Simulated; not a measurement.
```yaml
crystal:
  periodic: [false, false, false]
  atoms:
    - {symbol: Ni, position_ang: [0.087178, -0.087286, -0.001099]}
    - {symbol: O, position_ang: [1.849346, -0.071046, 0.388021]}
    - {symbol: C, position_ang: [2.349129, 1.175139, 0.017110]}
    - {symbol: C, position_ang: [2.291228, 1.378305, -1.507953]}
    - {symbol: C, position_ang: [3.791512, 1.285482, 0.515442]}
    - {symbol: C, position_ang: [1.478207, 2.218270, 0.729410]}
    - {symbol: O, position_ang: [0.106555, 1.823818, 0.456046]}
    - {symbol: C, position_ang: [-0.803475, 2.213883, 1.477992]}
    - {symbol: H, position_ang: [2.814674, 0.541171, -1.993198]}
    - {symbol: H, position_ang: [1.244190, 1.359612, -1.854948]}
    - {symbol: H, position_ang: [2.752895, 2.329043, -1.826245]}
    - {symbol: H, position_ang: [4.399114, 0.520203, 0.010037]}
    - {symbol: H, position_ang: [3.828811, 1.085094, 1.597128]}
    - {symbol: H, position_ang: [4.228663, 2.276904, 0.310831]}
    - {symbol: H, position_ang: [1.611242, 3.263262, 0.393268]}
    - {symbol: H, position_ang: [1.646884, 2.146545, 1.818386]}
    - {symbol: H, position_ang: [-1.796425, 1.839620, 1.196119]}
    - {symbol: H, position_ang: [-0.825259, 3.314044, 1.562513]}
    - {symbol: H, position_ang: [-0.510616, 1.773963, 2.447360]}
    - {symbol: O, position_ang: [0.066023, -1.845530, -0.407359]}
    - {symbol: C, position_ang: [-1.176576, -2.348261, -0.028483]}
    - {symbol: C, position_ang: [-1.364099, -2.304736, 1.499066]}
    - {symbol: C, position_ang: [-2.176476, -1.420113, -0.421744]}
    - {symbol: C, position_ang: [-2.226476, -1.470113, -0.721744]}
    - {symbol: O, position_ang: [-1.828374, -0.101306, -0.439498]}
    - {symbol: C, position_ang: [-2.227599, 0.818423, -1.449158]}
    - {symbol: H, position_ang: [-0.522231, -2.833003, 1.970702]}
    - {symbol: H, position_ang: [-1.341447, -1.261045, 1.855790]}
    - {symbol: H, position_ang: [-2.311704, -2.769133, 1.822686]}
    - {symbol: H, position_ang: [-0.522849, -4.398536, -0.047587]}
    - {symbol: H, position_ang: [-1.103501, -3.812881, -1.623361]}
    - {symbol: H, position_ang: [-2.282412, -4.224342, -0.328865]}
    - {symbol: H, position_ang: [-3.268038, -1.605763, -0.376129]}
    - {symbol: H, position_ang: [-2.166068, -1.628541, -1.812939]}
    - {symbol: H, position_ang: [-1.849958, 1.808474, -1.161645]}
    - {symbol: H, position_ang: [-3.328501, 0.841669, -1.522918]}
    - {symbol: H, position_ang: [-1.797186, 0.534343, -2.425379]}
basis:
  gaussian: {orbitals: 6-31G}
magnetization: {spin_polarized: true, initial_magnetization: 2}
hamiltonian: {xc: {name: PBE}}
scf: {lower_state_search: off}
```

```sh
$ dft run in.yaml --threads 2 --pin off --events-out ev --progress --plain --max-ram 22528MiB --backend cuda --devices 0, --max-vram 18GiB
```

Shortened log:

```
Functional definition: PBE
  name "PBE"
  cite "Perdew, Burke & Ernzerhof, Phys. Rev. Lett. 77, 3865 (1996) doi:10.1103/PhysRevLett.77.3865"
  parent pbe
  parameter kappa = 0.804
  parameter beta = 0.06672455060314922
  exchange = pbe_x(kappa = kappa, mu = beta*pi^2/3)
  correlation = pbe_c(beta = beta)
these checks for a lower state are left out or cut short: stability, starts, cluster_reference, orbital_swaps, neighbouring_geometries, increment
3338 factors; their error is unknown
mean field evaluation 1: about -59411.5604 eV, gradient 9.8e1 eV
mean field evaluation 2: about -58121.0834 eV, gradient 4.1e2 eV
mean field evaluation 4: about -59444.3325 eV, gradient 5.7e1 eV
mean field evaluation 8: about -59445.8552 eV, gradient 5.0e1 eV
mean field evaluation 16: about -59461.6009 eV, gradient 5.1e-1 eV
a density is far from that of the atoms, so the factors are made again for it
2803 factors; integrals over basis functions are off by at most 1.1e-4 eV
mean field -59461.32174315 eV, -2185.1632697294 hartree, gradient 7.8e-6 eV, S^2 2.822342; 0 other end points of the search recorded, 0 dependent functions left out
reference -59461.32180413 eV, -2185.1632719701 hartree; 72, 70 occupied and 127, 129 virtual orbitals, 2803 factors
Total energy: -59461.32180413 eV, -2185.1632719701 hartree
Checks for a lower state left out: stability, starts, cluster_reference, orbital_swaps, neighbouring_geometries, increment
```

Task: What is wrong with this run?

Result: One atom was put on top of another. Self-consistency was reached. The result belongs to that input, not to the species as meant. The charge 0 triplet is spin-contaminated (final ⟨S²⟩ up to 2.82, 2.00 for a pure state).

Run time: the calculation behind this (37 atoms in its input) took 5.5 s of wall time on one NVIDIA H100 GPU, with 2 threads of AMD EPYC 7R13. The host and GPU were shared, and the program was a development build.
